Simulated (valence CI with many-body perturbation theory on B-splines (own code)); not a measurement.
# Hs3+: calculated level list

Method: valence CI with perturbative core correlation (CI+MBPT): five valence electrons over a frozen Dirac-Fock core [Rn] 5f14, radial functions for each j: 7 s, 7 p, 8 d, 6 f, 4 g, 1 h, with the one-electron correlation potential Σ1 (screened to all orders), the two-electron term Σ2, the three-electron term Σ3, Breit, model QED; selected single and double excitations, second order for the rest, scaled by the run's own slope (own B-spline code, finite nucleus).

No measured levels were compared; by estimate terms of the open shell hold to 2 to 4 % of their energy, and close levels can change places; different configurations can be misplaced against each other by 1,000 to 8,000 cm⁻¹. Among the levels kept, up to 2500 cm⁻¹ of a level comes from second order outside the variational space, and about a tenth of that is noise between levels of different J, which matters for small intervals.

Levels 91 to 135 of 212, with energies above the lowest level, (6d3/2^4 7s) J=1/2. "Leading %" is the weight of the configuration and term that name the level; weights of strongly mixed levels are sums over their largest components and can fall short. In the jj column 3d3/2^4 stands for four electrons in 3d with j = 3/2.

```tsv
No.	Configuration	Term	J	E (eV)	Leading %	g	Second component	Leading jj
91	6d⁴7s	²F	5/2	9.151	18	1.051	17 % 6d⁵ ²F	6d3/2 6d5/2^3 7s (40 %)
92	6d³7s7p	⁶G°	3/2	9.232	43	0.453	19 % 6d³7s7p ⁴F°	6d3/2^3 7s 7p1/2 (46 %)
93	6d⁵	²G	9/2	9.346	43	1.133	11 % 6d⁴7s ²G	6d3/2 6d5/2^4 (37 %)
94	6d⁴7s	²P	1/2	9.450	28	1.355	21 % 6d⁴7s ⁴P	6d3/2^2 6d5/2^2 7s (44 %)
95	6d⁵	²G	7/2	9.472	25	1.120	12 % 6d⁴7s ²F	6d3/2 6d5/2^3 7s (35 %)
96	6d⁴7s	⁴P	3/2	9.503	31	1.233	14 % 6d⁴7s ⁴F	6d3/2 6d5/2^3 7s (61 %)
97	6d³7s²	⁴P	1/2	9.623	24	2.034	22 % 6d⁴7s ²S	6d3/2 6d5/2^2 7s^2 (41 %)
98	6d³7s²	⁴P	5/2	9.693	32	1.350	18 % 6d⁴7s ⁴P	6d3/2 6d5/2^2 7s^2 (34 %)
99	6d³7s²	⁴P	3/2	9.729	21	1.190	21 % 6d⁴7s ⁴P	6d3/2 6d5/2^2 7s^2 (39 %)
100	6d³7s²	²H	11/2	9.741	71	1.088	12 % 6d⁵ ²H	6d3/2 6d5/2^2 7s^2 (71 %)
101	6d⁴7p	⁶F°	5/2	9.768	22	1.091	8 % 6d⁴7p ⁴G°	6d3/2^3 6d5/2 7p1/2 (62 %)
102	6d³7s7p	⁶G°	5/2	9.895	37	1.001	21 % 6d³7s7p ⁴F°	6d3/2^3 7s 7p1/2 (65 %)
103	6d⁴7s	²P	3/2	9.902	25	0.950	23 % 6d⁵ ²D	6d5/2^4 7s (33 %)
104	6d⁴7s	²G	7/2	9.912	30	1.029	24 % 6d³7s² ²F	6d3/2 6d5/2^3 7s (37 %)
105	6d⁴7s	²G	9/2	9.937	55	1.097	10 % 6d³7s² ²H	6d3/2 6d5/2^3 7s (55 %)
106	6d⁵	²D	5/2	9.950	30	1.115	18 % 6d⁴7s ²F	6d3/2^2 6d5/2^3 (29 %)
107	6d⁴7p	⁶D°	3/2	9.973	17	1.389	14 % 6d⁴7p ⁴P°	6d3/2^3 6d5/2 7p1/2 (44 %)
108	6d⁴7p	⁴G°	7/2	10.070	11	1.095	10 % 6d⁴7p ⁶F°	6d3/2^3 6d5/2 7p1/2 (65 %)
109	6d⁴7s	²D	5/2	10.132	22	1.133	17 % 6d⁵ ²F	6d5/2^5 (40 %)
110	6d⁴7p	²G°	9/2	10.184	20	1.108	16 % 6d⁴7p ⁴F°	6d3/2^3 6d5/2 7p1/2 (78 %)
111	6d⁴7s	⁴P	1/2	10.320	31	1.865	24 % 6d⁴7s ²P	6d3/2 6d5/2^3 7s (60 %)
112	6d³7s²	²P	3/2	10.486	23	1.209	20 % 6d³7s² ²D	6d5/2^3 7s^2 (32 %)
113	6d⁴7s	²G	7/2	10.570	24	1.026	16 % 6d³7s² ²F	6d3/2 6d5/2^3 7s (29 %)
114	6d⁴7s	²G	9/2	10.574	48	1.160	22 % 6d⁴7s ⁴F	6d5/2^4 7s (47 %)
115	6d³7s7p	⁶F°	1/2	10.712	37	-0.080	34 % 6d³7s7p ⁴D°	6d3/2^3 7s 7p1/2 (60 %)
116	6d⁴7p	⁴P°	3/2	10.802	17	1.461	14 % 6d⁴7p ⁶D°	6d3/2^3 7s 7p1/2 (40 %)
117	6d⁴7p	⁴D°	7/2	10.902	12	1.167	8 % 6d⁴7p ⁶P°	6d3/2^3 6d5/2 7p1/2 (74 %)
118	6d⁴7p	⁶D°	5/2	10.911	14	1.409	11 % 6d⁴7p ⁶P°	6d3/2^3 6d5/2 7p1/2 (41 %)
119	6d³7s²	²F	5/2	11.001	32	1.000	22 % 6d⁴7s ²F	6d3/2 6d5/2^3 7s (30 %)
120	6d⁴7s	²F	5/2	11.181	38	1.047	27 % 6d⁴7s ²D	6d3/2 6d5/2^3 7s (38 %)
121	6d⁴7p	⁶F°	3/2	11.226	32	1.078	8 % 6d³7s7p ⁶G°	6d3/2^2 6d5/2 7s 7p1/2 (40 %)
122	6d⁴7p	⁶F°	5/2	11.241	27	1.165	13 % 6d³7s7p ⁶G°	6d3/2^2 6d5/2^2 7p1/2 (38 %)
123	6d³7s²	²G	9/2	11.333	46	1.127	15 % 6d³7s² ⁴F	6d5/2^3 7s^2 (66 %)
124	6d⁴7p	⁶F°	1/2	11.365	34	0.288	12 % 6d⁴7p ⁴D°	6d3/2^2 6d5/2^2 7p1/2 (49 %)
125	6d⁴7s	²D	3/2	11.386	41	1.003	18 % 6d⁵ ²D	6d3/2^2 6d5/2^2 7s (32 %)
126	6d⁴7s	²F	7/2	11.446	50	1.080	16 % 6d⁵ ²F	6d3/2 6d5/2^3 7s (59 %)
127	6d³7s7p	⁶G°	7/2	11.490	42	1.197	9 % 6d³7s7p ⁶F°	6d3/2^2 6d5/2 7s 7p1/2 (57 %)
128	6d⁴7p	⁴G°	5/2	11.517	12	1.148	9 % 6d⁴7p ⁶F°	6d3/2^2 6d5/2^2 7p1/2 (38 %)
129	6d³7s7p	⁶D°	3/2	11.611	12	1.395	10 % 6d³7s7p ⁴P°	6d3/2^2 6d5/2 7s 7p1/2 (33 %)
130	6d⁵	²D	5/2	11.659	28	1.129	24 % 6d³7s² ²D	6d3/2 6d5/2^2 7s^2 (32 %)
131	6d³7s7p	⁶D°	1/2	11.783	18	2.230	17 % 6d⁴7p ⁶D°	6d3/2^2 6d5/2 7s 7p1/2 (44 %)
132	6d⁴7p	⁴H°	7/2	11.846	27	1.031	12 % 6d⁴7p ⁶F°	6d3/2^2 6d5/2^2 7p1/2 (61 %)
133	6d⁴7s	²F	7/2	11.951	39	1.100	23 % 6d³7s² ²F	6d5/2^4 7s (49 %)
134	6d³7s7p	⁶G°	9/2	12.000	18	1.191	10 % 6d³7s7p ⁴H°	6d3/2^2 6d5/2 7s 7p1/2 (47 %)
135	6d⁴7s	²D	3/2	12.010	53	0.929	12 % 6d⁴7s ²P	6d3/2 6d5/2^3 7s (50 %)
```

Where two levels of one J and parity lie close, their mixing, g and order are uncertain.

The run behind this took 15 min of wall time on one thread of Intel Xeon at 2.3 GHz. The host was shared, so the time is rough.
